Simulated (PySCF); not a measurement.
**Electron correlation in At⁺ (astatine, charge +1)**

[Xe] 4f14 5d10 6s1 6p5, high-spin 3P determinant (an excited configuration). Calculation: PySCF 2.14, in aug-cc-pwCVTZ-PP with ECP60MDF; a scalar-relativistic core potential. Frozen: 5s2 5p6 5d10; 6 electrons correlated.

| level | correlation energy (mhartree) |
| --- | --- |
| CCSD | -190.51 |
| (T) | -46.79 |
| CCSD(T) | -237.30 |

Diagnostics: T1 = 0.033, D1 = 0.0668, largest double amplitude 0.378.

Spin-orbit coupling, absent here, splits the open shell strongly. T1 exceeds 0.03, a sign that the reference determinant is poor. A double-excitation amplitude exceeds 0.15, a sign of near-degeneracy.

Cost of the coupled-cluster step: about 60 core-seconds, for 6 correlated electrons.
